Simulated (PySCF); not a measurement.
Relatives of 3-fluorophenol: gas-phase deprotonation enthalpies (298 K, kJ/mol) at the best site tried

Computed at ωB97X-D3(BJ)/ma-def2-TZVP // PBE0-D3(BJ)/ma-def2-SVP with PySCF (density fitting, grid level 2). The prefix ma- adds one diffuse s and one diffuse p function on all atoms but H. Enthalpies at 298.15 K use unscaled GFN2-xTB harmonic frequencies. These were taken at the GFN2-xTB minima.

Starting point: 3-fluorophenol, `Oc1cccc(F)c1` (C6H5FO), 1447 (`[O-]c1cccc(F)c1`).

```jsonl
{"molecule": "2-fluorophenol, Oc1ccccc1F (C6H5FO)", "value": "1448", "change": "1", "site or products": "[O-]c1ccccc1F"}
{"molecule": "resorcinol, Oc1cccc(O)c1 (C6H6O2)", "value": "1466", "change": "20", "site or products": "[O-]c1cccc(O)c1"}
{"molecule": "2,4-difluoroaniline, Nc1ccc(F)cc1F (C6H5F2N)", "value": "1530", "change": "84", "site or products": "[NH-]c1ccc(F)cc1F"}
{"molecule": "3-fluorotoluene, Cc1cccc(F)c1 (C7H7F)", "value": "1594", "change": "147", "site or products": "[CH2-]c1cccc(F)c1"}
{"molecule": "4-fluorotoluene, Cc1ccc(F)cc1 (C7H7F)", "value": "1618", "change": "172", "site or products": "[CH2-]c1ccc(F)cc1"}
```

Gas phase, one low conformer a species, no spin-orbit coupling; the best conformer of a species may have been missed, which can turn small differences round.

How does the value change on going from the starting point to 3-aminophenol, `Nc1cccc(O)c1` (C6H7NO)?

It rises by 31 to 1478 (`Nc1cccc([O-])c1`).

Differences come from unrounded values, so a last digit can differ from that of the printed terms.

Timing: 7 timed runs behind this (inputs of 13 to 15 atoms) took 8.6 to 17 min of wall time each (median 11 min), on one thread of various AMD EPYC and Arm Neoverse processors. The hosts were shared, so the times are rough.
